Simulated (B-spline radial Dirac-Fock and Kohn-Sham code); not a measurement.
# How the binding energies of Bh¹⁵⁺ add up

System: Bh¹⁵⁺, 1s2 2s2 2p6 3s2 3p6 3d10 4s2 4p6 4d10 4f14 5s2 5p6 5d10 5f6 6s2 6p6 (tabulated as the ground configuration, which this calculation does not bear out); nuclear rms radius 5.9733 fm (A = 270).

These are calculated numbers from a radial B-spline solver; the model is Dirac-Fock energy differences between relaxed states, corrected for Breit and QED terms. Correlation and solid-state effects are left out. Energies are counted from the vacuum level.

All terms are in eV, carry their sign (relaxation lowers the binding energy) and add up to the binding energy; ⟨r⟩ is the mean radius of the orbital in the initial state.

| subshell | −ε (Koopmans) | relaxation | Breit | QED | binding energy | ⟨r⟩ (bohr) |
| --- | --- | --- | --- | --- | --- | --- |
| K | 170562.8 | -115.67 | -828.64 | -444.90 | 169173.6 | 0.011 |
| L1 | 34381.5 | -65.71 | -112.64 | -81.94 | 34121.2 | 0.044 |
| L2 | 33349.3 | -73.17 | -187.48 | -13.93 | 33074.7 | 0.035 |
| L3 | 24954.1 | -62.78 | -85.50 | -12.00 | 24793.9 | 0.047 |
| M1 | 9433.2 | -35.23 | -23.92 | -18.80 | 9355.2 | 0.116 |
| M2 | 8951.8 | -37.36 | -39.83 | -3.72 | 8870.9 | 0.108 |
| M3 | 6927.6 | -31.81 | -17.04 | -3.47 | 6875.2 | 0.130 |
| M4 | 6191.3 | -36.16 | -16.35 | 1.15 | 6139.9 | 0.111 |
| M5 | 5828.3 | -34.51 | -10.91 | 0.33 | 5783.2 | 0.117 |
| N1 | 2906.1 | -14.92 | -6.10 | -5.25 | 2879.8 | 0.248 |
| N2 | 2676.2 | -15.32 | -10.24 | -0.89 | 2649.8 | 0.245 |
| N3 | 2103.2 | -12.57 | -3.72 | -0.88 | 2086.0 | 0.285 |
| N4 | 1746.2 | -13.20 | -3.16 | 0.38 | 1730.2 | 0.277 |
| N5 | 1648.7 | -12.47 | -1.76 | 0.16 | 1634.6 | 0.288 |
| N6 | 1179.8 | -13.96 | -0.52 | 0.41 | 1165.8 | 0.268 |
| N7 | 1152.1 | -13.57 | 0.12 | 0.31 | 1138.9 | 0.274 |
| O1 | 968.5 | -4.77 | -1.61 | -1.48 | 960.7 | 0.495 |
| O2 | 865.7 | -4.64 | -2.67 | -0.20 | 858.2 | 0.505 |
| O3 | 704.3 | -3.48 | -0.82 | -0.20 | 699.8 | 0.580 |
| O4 | 548.9 | -3.18 | -0.58 | 0.13 | 545.3 | 0.614 |
| O5 | 524.0 | -2.91 | -0.24 | 0.08 | 520.9 | 0.636 |
| O6,7 | 343.1 | -2.21 | 0.16 | 0.10 | 341.2 | 0.725 |
| P1 | 384.6 | -0.77 | -0.47 | -0.44 | 382.9 | 0.954 |
| P2 | 341.0 | -0.75 | -0.74 | -0.05 | 339.5 | 0.995 |
| P3 | 294.6 | -0.49 | -0.22 | -0.05 | 293.8 | 1.129 |

For the deepest level, K (1s), the Breit terms make up -0.490 % of the binding energy, QED -0.263 % and orbital relaxation -0.068 %.

Spin-orbit splittings: 2p 8280.9 eV, 3p 1995.7 eV, 3d 356.7 eV, 4p 563.7 eV, 4d 95.55 eV, 4f 26.84 eV, 5p 158.4 eV, 5d 24.36 eV.

Going to the tabulated ground configuration of the next ion removes an electron from O6,7 (5f), computed at 341.2 eV. NIST lists 337 ± 3 eV as the ionisation energy of this species (theoretical), -4.20 eV from the computed value. Where a p, d or f shell is open in either ion the computed value averages over both j values and all terms, while the table refers to the lowest levels; that difference holds spin-orbit splitting (largest in heavy or highly charged ions), term energies where several electrons share open shells, and correlation, and it can reach 10 % or more.
